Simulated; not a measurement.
Bk4.5+, 92.5 electrons, occupied as [Xe] 4f14 5d10 5f(up 4, down 4) 6p6 6s(up 0.25, down 0.25) (fractional occupations, a model configuration). All-electron calculation, scalar-relativistic Kohn-Sham, BLYP, spin-polarised, spherical densities, point nucleus. Program: a radial shooting solver on a logarithmic mesh with Libxc functionals.

Unscreened Slater integrals over Kohn-Sham orbitals (cm^-1). They are taken over the spin-up orbitals.

\begin{tabular}{lr}
integral & value \\ \hline
F0(5f,5f) & 179590 \\
F2(5f,5f) & 90161 \\
F4(5f,5f) & 59119 \\
F6(5f,5f) & 43485 \\
F0(5f,6p) & 142520 \\
F2(5f,6p) & 63452 \\
G2(5f,6p) & 40228 \\
G4(5f,6p) & 30201 \\
F0(5f,6s) & 162540 \\
G3(5f,6s) & 50719 \\
F0(5f,5d) & 206630 \\
F2(5f,5d) & 99752 \\
F4(5f,5d) & 64770 \\
G1(5f,5d) & 119700 \\
G3(5f,5d) & 74188 \\
G5(5f,5d) & 53037 \\
F0(6p,6p) & 126070 \\
F2(6p,6p) & 69466 \\
F0(6p,6s) & 136880 \\
G1(6p,6s) & 85260 \\
F0(6p,5d) & 153000 \\
F2(6p,5d) & 51852 \\
G1(6p,5d) & 14978 \\
G3(6p,5d) & 14474 \\
F0(6s,6s) & 152770 \\
F0(6s,5d) & 179220 \\
G2(6s,5d) & 31170 \\
F0(5d,5d) & 250800 \\
F2(5d,5d) & 132790 \\
F4(5d,5d) & 90628 \\
\end{tabular}

Derived for the open shells (J is the average intra-shell exchange parameter used in DFT+U). 5f: F4/F2 = 0.656, F6/F2 = 0.482, J = (286 F2 + 195 F4 + 250 F6)/6435 = 7488 cm^-1.

Timing: the run behind this took 0.52 s of wall time on one thread (processor not recorded).
